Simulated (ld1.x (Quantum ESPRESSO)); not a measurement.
**neodymium (Nd): TM pseudisation with PBE, scalar-relativistic reference atom.**

```
Element                 : Nd
Generator               : ld1.x (Quantum ESPRESSO) 7.5
Type                    : norm-conserving Troullier–Martins (Kleinman–Bylander form)
Functional              : PBE
Relativity              : scalar-relativistic
Frozen core             : [Kr] 4d10
Valence charge          : 14
Reference configuration : 4f3 5s2 5p6 5d1 6s2 6p0
Partial waves           : 5s (bound): rc 2.30 bohr; 5p (bound): rc 1.80 bohr; 5d (bound): rc 3.25 bohr; 4f (bound): rc 1.30 bohr
Local potential         : the f channel
Core correction         : a·sin(br)/r model core, default radius (core density twice the valence density)
```

Occupied shells without a wave of their own: 6s. They enter only through the test configuration that unscreens the potential, and ld1.x also counts them in the model core charge.

All-electron outer shells of the reference configuration (PBE, scalar-relativistic, ld1.x):

```csv
shell,level (eV),outermost node (bohr),outermost maximum (bohr)
4p,-232.73,0.32,0.59
4d,-123.13,0.29,0.62
5s,-43.70,0.72,1.31
5p,-24.67,0.77,1.48
4f,-6.90,–,0.65
6s,-3.87,1.74,3.60
5d,-2.92,0.87,2.08
6p,-1.34,2.07,4.74
```

(1) Is a potential produced?

Results:

(1) No. ld1.x (Quantum ESPRESSO) 7.5 stopped with "run_pseudo: Errors in PS-KS equation": the pseudo-atom solver did not find the valence states with the expected number of nodes, which is the usual sign of a ghost state. Before that it printed "Warning: n=2, l=0 expected 1 nodes, found 2".

Time and hardware: the calculation behind this lasted 0.91 s of wall time on one thread (processor not recorded).
